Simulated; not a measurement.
Mo(CH)(OH)3 (CH₄MoO₃), 9 atoms. Hardware: 4 threads of Arm Neoverse V2 on a shared host.

In the def2 sets Mo takes a core potential; there is no spin–orbit coupling. Correlated methods freeze 4 core orbitals; core or outer-core shells of Mo are correlated, in sets that lack core-valence functions.

**Question.** How many basis functions does each of these runs have, and roughly what does it cost? PBE0-D4/def2-TZVP, charge 0 triplet at the geometry of the charge 0 singlet, energy; PBE-QIDH/def2-TZVP, charge 0 singlet, energy, from earlier orbitals; PBE-D4/def2-TZVPD, charge -1 doublet at the geometry of the charge 0 singlet, energy, from earlier orbitals; PBE0-D4/def2-TZVPD, charge 0 singlet, energy, from earlier orbitals; LC-ωPBE/def2-TZVP, charge 0 singlet, energy, from earlier orbitals; r2SCANh-D4/def2-TZVP, charge 0 singlet, energy, from earlier orbitals; PBE0-D4/def2-SVP, charge 1 doublet at the geometry of the charge 0 singlet, energy with a search over starts; PBE0-D4/def2-SVP, charge 0 singlet, energy with a search over starts; PBE-D4/def2-TZVP, charge 1 doublet, energy, from earlier orbitals; r2SCAN-D4/def2-TZVP, charge 0 singlet, energy, from earlier orbitals; r2SCAN-D4/def2-TZVPD, charge 0 singlet, energy, from earlier orbitals; B2PLYP/def2-TZVP, charge 0 singlet, energy, from earlier orbitals.

**Answer.** Other jobs shared the machine, so times can vary by a factor of up to 3. A dash marks memory too small to be measured apart from the calling script's.

```
                                                                                                         run  functions  fitting or Cholesky vectors  wall time  peak host memory (GiB)
                                        PBE0-D4/def2-SVP, charge 0 singlet, energy with a search over starts        107                         1161      1.7 s                       –
                                          LC-ωPBE/def2-TZVP, charge 0 singlet, energy, from earlier orbitals        188                         1117      2.1 s                       –
                                         PBE0-D4/def2-TZVPD, charge 0 singlet, energy, from earlier orbitals        233                         1308      3.1 s                    0.55
                                        r2SCAN-D4/def2-TZVP, charge 0 singlet, energy, from earlier orbitals        188                         1117      3.2 s                       –
                                           PBE-D4/def2-TZVP, charge 1 doublet, energy, from earlier orbitals        188                         1117      3.2 s                       –
                                       r2SCANh-D4/def2-TZVP, charge 0 singlet, energy, from earlier orbitals        188                         1117      3.6 s                       –
                                           B2PLYP/def2-TZVP, charge 0 singlet, energy, from earlier orbitals        188                         1361      3.9 s                       –
                                         PBE-QIDH/def2-TZVP, charge 0 singlet, energy, from earlier orbitals        188                         1361        4 s                       –
                                       r2SCAN-D4/def2-TZVPD, charge 0 singlet, energy, from earlier orbitals        233                         1238      4.3 s                       –
                         PBE0-D4/def2-TZVP, charge 0 triplet at the geometry of the charge 0 singlet, energy        188                         1187       15 s                    0.75
 PBE-D4/def2-TZVPD, charge -1 doublet at the geometry of the charge 0 singlet, energy, from earlier orbitals        233                         1238       18 s                    0.66
PBE0-D4/def2-SVP, charge 1 doublet at the geometry of the charge 0 singlet, energy with a search over starts        107                         1070       45 s                       –
```
